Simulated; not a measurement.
Rn II, configuration [Hg] 6p5. Method: scalar-relativistic Kohn-Sham, BLYP, spin-polarised, spherical densities, point nucleus; open shells are filled with parallel spins first (spin-orbit coupling, left out, can overturn this in heavy ions); computed with a radial shooting solver on a logarithmic mesh with Libxc functionals.

Normalised radial functions P(r) = r R(r), r in bohr:

r           6p up
0.000915   0.0011
0.00124    0.0018
0.001681   0.0030
0.00226    0.0049
0.003062   0.0079
0.00415    0.0127
0.00558    0.0200
0.007562   0.0313
0.01017    0.0471
0.01378    0.0687
0.01867    0.0938
0.02511    0.1156
0.03403    0.1220
0.04575    0.0940
0.062      0.0164
0.08403   -0.0947
0.113     -0.1685
0.1531    -0.1148
0.2075     0.0797
0.279      0.2376
0.3781     0.1408
0.5084    -0.1751
0.689     -0.3755
0.9337    -0.1594
1.255      0.3195
1.701      0.6958
2.306      0.7243
3.1        0.4941
4.201      0.2227
5.649      0.0647
7.656      0.0099

6p up: eigenvalue -16.037 eV, 4 radial nodes at r = 0.0650, 0.186, 0.436, 1.04 bohr, <r> = 2.35 bohr, 90 % of the charge inside 3.45 bohr.

Run time: the run behind this took 0.43 s of wall time on one thread (processor not recorded).
